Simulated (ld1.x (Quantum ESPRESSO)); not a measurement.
Cf PAW: all-electron and pseudo phase curves

```
Element                 : californium (Cf)
Generator               : ld1.x (Quantum ESPRESSO) 7.5
Type                    : PAW
Functional              : PBEsol
Relativity              : scalar-relativistic
Frozen core             : [Xe] 4f14 5d10
Valence charge          : 20
Reference configuration : 5f10 6s2 6p6 6d0 7s2 7p0
Partial waves           : 6s (bound): rcut 1.95, rcutus 2.05 bohr; 7s (bound): rcut 1.95, rcutus 2.05 bohr; 6p (bound): rcut 2.20, rcutus 2.75 bohr; 7p (bound, empty): rcut 2.20, rcutus 2.75 bohr; 6d (bound, empty): rcut 3.40, rcutus 4.15 bohr; 6d channel at 1.25 Ry: rcut 3.40, rcutus 4.15 bohr; 5f (bound): rcut 1.25, rcutus 1.60 bohr; 5f channel at 2.05 Ry: rcut 1.25, rcutus 1.60 bohr
Local potential         : all-electron potential smoothed inside 3.45 bohr (lloc = -1)
Core correction         : Bessel-smoothed model core, default radius (core density twice the valence density)
Augmentation charge     : BESSEL, radius 1.15 bohr
```

The phase is arctan(r·u′/u) with u = r·R(r), unwrapped; energies in Ry, scanned from -6 to 5 Ry. A pole is an energy at which the radial function vanishes at the test radius. The pseudo phase is shifted by a multiple of π to meet the all-electron one at the reference energy, and phase errors are pseudo minus all-electron; the curves can meet again beyond the range given. Levels narrower than the energy grid can be missing from the lists of poles.

Task: For each channel, where are the poles, and over which energies does the pseudopotential scatter like the atom?

Result:

```csv
channel,radius (bohr),reference energy (Ry),"poles, all-electron","poles, pseudo",unbroken range about the reference energy with phases within 0.05 rad,phase error 1 Ry above the reference energy (rad)
s,4.52,-0.29,"0.10, 2.84","0.10, 2.83",below 4.3,+0.000
p,4.52,-0.06,"-1.76, 0.87, 3.97","-1.76, 0.86, 3.81",below 2.0,-0.001
d,4.52,-0.06,"0.15, 2.17","0.15, 1.98, 3.23",below 2.0,-0.004
f,4.52,-0.30,"-0.29, 1.60, 4.21","-0.29, 1.60, 4.27",the whole range,+0.009
```

Phases in the d channel:

```json
{"E (Ry)": "-6.00", "all-electron": "1.480", "pseudo": "1.481"}
{"E (Ry)": "-5.74", "all-electron": "1.478", "pseudo": "1.479"}
{"E (Ry)": "-5.48", "all-electron": "1.476", "pseudo": "1.477"}
{"E (Ry)": "-5.22", "all-electron": "1.474", "pseudo": "1.474"}
{"E (Ry)": "-4.96", "all-electron": "1.471", "pseudo": "1.472"}
{"E (Ry)": "-4.70", "all-electron": "1.468", "pseudo": "1.469"}
{"E (Ry)": "-4.44", "all-electron": "1.465", "pseudo": "1.466"}
{"E (Ry)": "-4.18", "all-electron": "1.462", "pseudo": "1.463"}
{"E (Ry)": "-3.92", "all-electron": "1.458", "pseudo": "1.460"}
{"E (Ry)": "-3.66", "all-electron": "1.455", "pseudo": "1.456"}
{"E (Ry)": "-3.40", "all-electron": "1.450", "pseudo": "1.451"}
{"E (Ry)": "-3.14", "all-electron": "1.445", "pseudo": "1.446"}
{"E (Ry)": "-2.88", "all-electron": "1.440", "pseudo": "1.441"}
{"E (Ry)": "-2.62", "all-electron": "1.433", "pseudo": "1.435"}
{"E (Ry)": "-2.36", "all-electron": "1.425", "pseudo": "1.427"}
{"E (Ry)": "-2.10", "all-electron": "1.417", "pseudo": "1.418"}
{"E (Ry)": "-1.84", "all-electron": "1.406", "pseudo": "1.407"}
{"E (Ry)": "-1.58", "all-electron": "1.392", "pseudo": "1.394"}
{"E (Ry)": "-1.32", "all-electron": "1.374", "pseudo": "1.377"}
{"E (Ry)": "-1.06", "all-electron": "1.349", "pseudo": "1.352"}
{"E (Ry)": "-0.80", "all-electron": "1.312", "pseudo": "1.314"}
{"E (Ry)": "-0.54", "all-electron": "1.240", "pseudo": "1.243"}
{"E (Ry)": "-0.28", "all-electron": "1.019", "pseudo": "1.022"}
{"E (Ry)": "-0.02", "all-electron": "-1.076", "pseudo": "-1.075"}
{"E (Ry)": "0.24", "all-electron": "-1.660", "pseudo": "-1.657"}
{"E (Ry)": "0.50", "all-electron": "-1.850", "pseudo": "-1.847"}
{"E (Ry)": "0.76", "all-electron": "-2.185", "pseudo": "-2.184"}
{"E (Ry)": "1.02", "all-electron": "-3.507", "pseudo": "-3.510"}
{"E (Ry)": "1.28", "all-electron": "-4.343", "pseudo": "-4.343"}
{"E (Ry)": "1.54", "all-electron": "-4.546", "pseudo": "-4.550"}
{"E (Ry)": "1.80", "all-electron": "-4.636", "pseudo": "-4.651"}
{"E (Ry)": "2.06", "all-electron": "-4.692", "pseudo": "-4.750"}
{"E (Ry)": "2.32", "all-electron": "-4.736", "pseudo": "-6.239"}
{"E (Ry)": "2.58", "all-electron": "-4.777", "pseudo": "-7.738"}
{"E (Ry)": "2.84", "all-electron": "-4.823", "pseudo": "-7.809"}
{"E (Ry)": "3.10", "all-electron": "-4.891", "pseudo": "-7.842"}
{"E (Ry)": "3.36", "all-electron": "-5.027", "pseudo": "-7.865"}
{"E (Ry)": "3.62", "all-electron": "-5.523", "pseudo": "-7.883"}
{"E (Ry)": "3.88", "all-electron": "-7.135", "pseudo": "-7.899"}
{"E (Ry)": "4.14", "all-electron": "-7.572", "pseudo": "-7.915"}
{"E (Ry)": "4.40", "all-electron": "-7.695", "pseudo": "-7.931"}
{"E (Ry)": "4.66", "all-electron": "-7.755", "pseudo": "-7.948"}
{"E (Ry)": "4.92", "all-electron": "-7.792", "pseudo": "-7.967"}
```

Timing: the run behind this took 2.3 s (wall time) on one thread (processor not recorded).
